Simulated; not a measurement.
Values are calculated unless marked as measured or tabulated.
Species: H. Configuration: 1s1 (the NIST ground configuration).

Level of theory: Dirac Kohn-Sham, PBE, spin-unpolarised, spherical densities, finite nucleus; Gaussian nuclear charge, rms radius 0.8783 fm (a radial shooting solver on a logarithmic mesh with Libxc functionals).

Energy parts (Ry):
part                    energy
total                 -0.91787
kinetic                0.89453
electron-nucleus      -1.88930
Hartree                0.57963
exchange-correlation  -0.50273

Orbitals (lengths in bohr, moments of r in powers of bohr):
orbital  occ.  eigenvalue (Ry)  <r^2>
1s1/2       1         -0.47720  3.663

The highest occupied level is 1s1/2 at -6.493 eV. The electron density at the nucleus is 0.294 e/bohr^3. For comparison, the ionisation energy in NIST's Atomic Spectra Database is 13.598 eV (theoretical). In exact Kohn-Sham theory the highest level is minus the ionisation energy, but local and semilocal functionals leave it too shallow, through self-interaction and a potential that decays too fast; potentials with the right tail come closer. Summed over all electrons, <r^2> = 3.663 bohr^2, which gives a Langevin (diamagnetic) susceptibility term of -2.9 x 10^-6 cm^3/mol.

Beside tabulated values, note that spin-unpolarised runs miss the spin-polarisation part of the exchange energy of open shells.

Run time: the calculation behind this needed 0.03 s (wall time) on one thread (processor not recorded).
